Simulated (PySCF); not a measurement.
Vertical excitations of a molecule C₃H₈BFO from TDA-LC-ωPBE/def2-SVPD in PySCF, as energy in eV (oscillator strength): 6.95 (0.000), 8.30 (0.039), 8.68 (0.004), 8.85 (0.155), 8.90 (0.025), 9.01 (0.046), 9.44 (0.002), 9.48 (0.016), 9.72 (0.112), 9.88 (0.002). Lowest triplet (TDA): 6.33 eV. The structure is a stationary point at PBE0-D3(BJ)/def2-SVP. The geometry has at least one imaginary mode, so it is a saddle point at that level. One conformer was computed; it need not be the lowest.

Pick the molecule that these values belong to.
A) CCOB(C)F
B) CC(C)OBF
C) COB(C)CF
D) CCB(F)OC

C, COB(C)CF
